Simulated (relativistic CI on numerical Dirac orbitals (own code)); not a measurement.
# Db V: sensitivity of the levels to the model

Base calculation: Dirac-Coulomb-Breit CI, orbitals from a KLI potential per configuration, QED by a radiative potential, valence Slater integrals scaled by 0.85, P86 correlation energy added to each configuration.

CI space (outside the closed core [Xe] 4f14 5d10 6s2): 5f14 6p6 6d, 5f14 6p6 7s, 5f14 6p6 7p, 5f14 6p6 6f, 5f14 6p6 6g, 5f14 6p6 7d, 5f14 6p6 8s, 5f14 6p6 8p, 5f14 6p5 6d2, 5f13 6p6 6d2, 5f13 6p6 6d 7s, 5f14 6p6 8d, 5f14 6p6 7f, 5f14 6p6 8f. Double excitations out of closed p, d and f shells are left out; levels of such configurations are missing from the list, as are those of other unlisted configurations, and high levels can miss mixing partners.

Variants: (1) Slater integrals left unscaled; (2) self-excluded LDA correlation estimate; (3) non-relativistic limit; (4) one mean potential for all configurations. Shifts of the energy above 5f14 6p6 6d 2D_3/2, in cm⁻¹, for the lowest level and the first level of each name with at least 55 % of one term (blank where a level changes its place among those of its configuration and J or its character, or is not in the variant):

```csv
Level,Base,Δ(1),Δ(2),Δ(3),Δ(4)
5f14 6p6 6d 2D_3/2,0.0,0.0,0.0,0.0,0.0
5f14 6p6 6d 2D_5/2,10983.3,0.0,-0.2,-10983.3,-134.1
5f14 6p6 7s 2S_1/2,18930.6,0.0,-101.1,+61177.9,+452.3
5f14 6p6 7p 2P°_1/2,76311.3,-853.3,+1230.1,+47732.3,+1379.0
5f14 6p6 7p 2P°_3/2,108450.7,-314.3,+1239.6,+15592.8,+1494.4
5f14 6p6 8s 2S_1/2,177027.3,0.0,+4055.3,+31117.8,+2032.2
5f14 6p6 7d 2D_3/2,179312.5,0.0,+4183.4,+12274.1,+1930.4
5f14 6p6 7d 2D_5/2,183204.4,0.0,+4183.6,+8382.2,+1903.8
5f14 6p6 6f 2F°_5/2,184648.9,-814.3,+1938.5,+7161.1,+2329.2
5f14 6p6 6f 2F°_7/2,185440.1,-757.9,+1970.5,+6369.9,+2242.4
5f13 6p6 6d2 4F°_9/2,189727.1,-2332.3,-57.8,,+19095.9
5f13 6p6 6d2 4I°_13/2,192581.5,-1625.4,-55.9,+100422.5,+19024.6
5f13 6p6 6d2 4H°_13/2,201468.1,-964.6,-57.2,+93275.9,+19381.9
5f13 6p6 6d 7s 4P°_5/2,203406.8,-1930.8,-189.6,,+23350.2
```

At this charge configurations can still be misplaced by up to about 7 % of their energy. Levels and lines within the n = 5 or 6 shells can be off by up to 10 % or somewhat more, and those that change n by about 2 %, since core polarisation is missing. Levels that differ in their count of f electrons can be misplaced by several ten thousand cm⁻¹, since the correlation energy of f electrons is missing or only estimated; rates across such gaps can be off by orders of magnitude.

Ionisation energy from the two ground configurations alone: base 44.61 eV; self-excluded LDA correlation estimate 44.96 eV. The NIST ASD value (theoretical) is 43 eV. The gap of more than 2 % comes from missing correlation, or from a tabulated value that is itself an estimate.

LS names give the leading component of a level, which can be under half, so a name can repeat, a term be missing and a line seem to break the LS rules.

Run times: 5 timed runs behind this took 1 to 3.4 s of wall time each (median 3.3 s), on one thread of Arm Neoverse N1. The hosts were shared, so the times are rough.
